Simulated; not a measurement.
Trial structure: [H7O7Si2]+ (intended: SMILES O[Si](O)(O)[OH+][Si](O)(O)O), positions of O4 and Si6 exchanged; pre-relaxed with GFN2-xTB. The geometry shown is the pre-relaxed one.

```xyz
16

O     -1.3039    -0.2558    -1.1635
Si     0.0338     0.5876    -1.3506
O     -0.0210     2.1074    -0.9535
O     -0.0921    -1.2016     2.0133
O      0.8789     0.1558    -2.6307
Si     0.2616     3.6942    -0.4423
O     -1.3716    -0.6758     1.8470
O      0.0203    -2.4572     1.4202
O      1.2162    -0.1327    -0.1737
H     -1.9820    -0.0961    -0.5107
H      1.8152    -0.7774    -0.5759
H      1.1953     3.2833     0.6379
H      0.5830     0.2610    -3.5302
H     -1.8701    -0.8753     2.6590
H     -0.1896    -3.1270     2.0949
H      0.8260    -0.4903     0.6587
```
Charge +1, spin multiplicity 1.

### Question
Where does a relaxation with B3LYP (VWN5)/def2-SVP, restricted take it?

### Answer
After 44 energy evaluations the energy has fallen by 5.38 kcal/mol and it ends as a complex of H5O4Si2 + H2O3 (closest contact O4···H16 1.6 Å, total charge +1). The end point (C1): very flat minimum (lowest mode 20 cm⁻¹; its symmetry is not resolved).

Final geometry:
```xyz
16

O     -1.3324    -0.1823    -1.3472
Si     0.1058     0.5595    -1.3374
O      0.1627     1.9757    -0.5781
O      0.0777    -1.3081     1.8659
O      0.9365     0.3473    -2.7101
Si     0.4400     3.6786    -0.5324
O     -1.1435    -0.5810     1.7158
O     -0.1586    -2.6698     1.5750
O      1.1995    -0.4617    -0.3161
H     -1.9552    -0.0871    -0.6134
H      1.7526    -1.1103    -0.7898
H      0.2372     3.7813     0.9868
H      0.5448     0.4053    -3.5913
H     -1.4301    -0.4602     2.6429
H     -0.2976    -3.0605     2.4614
H      0.8605    -0.8267     0.5678
```

Another start of this set ends 241.1 kcal/mol lower at this level (the intended structure, SMILES O[Si](O)(O)[OH+][Si](O)(O)O; C2). Which piece holds the charge is not read from the run. Distances between the pieces and their soft modes are only loosely converged. Bonds are judged by distance (1.2 times the sum of covalent radii, 1.32 for bridging hydrogen, 1.5 where pieces are held stiffly; atoms across a flat four-ring of two O, N, S or halogen bridges, and doubly bridged s-block atoms, are not joined).
